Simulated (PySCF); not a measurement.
Level of theory: delta-SCF UKS SCAN, pcX-2 on the ionised atom, pcseg-1 elsewhere, spin-free X2C in PySCF. Geometries: GFN2-xTB; isolated species, one conformer each. Values against the vacuum level.

Question: Rank by computed C 1s binding energy, lowest first.
A. C2 in `[P:1]#[C:2][c:3]1[cH:4][cH:5][s:6][cH:7]1`
B. C4 in `[CH3:1][O:2][CH2:3][C:4]#[P:5]`
C. C2 in `[OH:1][CH2:2][C:3]([Cl:4])([Cl:5])[Cl:6]`
D. Carbon in `C1=NN=CO1`

Answer: A (290.42 eV), B (290.76 eV), C (293.35 eV), D (293.69 eV).

From the lowest up, the atoms are bonded to: C and P (triple bond) (290.42); C and P (triple bond) (290.76); O, C and 2 H (293.35); O (aromatic in the SMILES), N (aromatic in the SMILES) and H (293.69).

Question: Order these sites by rising O 1s binding energy.
A. Oxygen in `COCC#P`
B. Oxygen in `c1nnco1`
C. Oxygen in `OCC(Cl)(Cl)Cl`

Answer: A (538.48 eV), C (539.51 eV), B (541.60 eV).

From the lowest up, the atoms are bonded to: 2 C (538.48); C and H (539.51); 2 C (aromatic in the SMILES) (541.60).

2 of these hole states are spin-contaminated (⟨S²⟩ up to 0.98, against 0.75; counted from 0.85) and less certain.

Timing: 4 timed runs behind this (inputs of 7 to 10 atoms) needed 6 s to 4.6 min of wall time each, on one thread of Arm Neoverse V2 (where recorded). Some hosts were shared with other jobs.
